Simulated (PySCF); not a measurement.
Si (SMILES [Si+]), charge +1, doublet; PBE/6-31G, IEF-PCM(toluene) (PySCF).

Input for PySCF:
```python
from pyscf import gto, scf, dft, solvent

mol = gto.Mole()
mol.atom = '''
    Si    0.00000000    0.00000000    0.00000000
'''
mol.basis = '6-31g'
mol.charge = 1
mol.spin = 1
mol.verbose = 3
mol.build()

mf = dft.UKS(mol)
mf.xc = 'pbe'
mf = mf.PCM()
mf.with_solvent.method = 'IEF-PCM'
mf.with_solvent.eps = 2.3741
mf.kernel()
mf.analyze()
```

What the program printed (banner, timings and long lists left out):

```
WARN: PCM is an experimental feature. It is still in testing.
Features and APIs may be changed in the future.

converged SCF energy = -288.959593001246  <S^2> = 0.75000115  2S+1 = 2.0000012
**** MO energy ****
                             alpha | beta                alpha | beta
MO #1   energy= -65.7029537085599  | -65.6998174723938  occ= 1 | 1
MO #2   energy= -5.33248046746114  | -5.32888687748996  occ= 1 | 1
MO #3   energy= -3.74822458227212  | -3.74620514650905  occ= 1 | 1
MO #4   energy= -3.74822457970837  | -3.7462051439429   occ= 1 | 1
MO #5   energy= -3.73861840353001  | -3.72883232277691  occ= 1 | 1
MO #6   energy= -0.588119254743816 | -0.553512038037715 occ= 1 | 1
MO #7   energy= -0.326809877736881 | -0.296836256022    occ= 1 | 0
MO #8   energy= -0.315359502768001 | -0.296836162515203 occ= 0 | 0
MO #9   energy= -0.315359406221043 | -0.260238975083628 occ= 0 | 0
MO #10  energy= 0.0322658787122384 | 0.0538629740207038 occ= 0 | 0
MO #11  energy= 0.093784790724665  | 0.114769494563907  occ= 0 | 0
MO #12  energy= 0.101200446576159  | 0.114769952455725  occ= 0 | 0
MO #13  energy= 0.101200954166615  | 0.133660607374819  occ= 0 | 0

To work with the spin densities directly, `use mulliken_meta_spin()` only printing them here.

 ** Mulliken spin pop alpha/beta on meta-lowdin orthogonal AOs **
 ** Mulliken Spin Density (per atom)  **
spin density of  0 Si =      1.00000
 ** Mulliken pop alpha/beta on meta-lowdin orthogonal AOs **
 ** Mulliken atomic charges   ( Nelec_alpha | Nelec_beta ) **
charge of  0Si =      1.00000  (     7.00000      6.00000 )

WARN: System has nonzero charge 1; the dipole moment is origin-dependent.
Location of origin: [0. 0. 0.]

Dipole moment(X, Y, Z, Debye):  0.00000,  0.00000,  0.00000
```
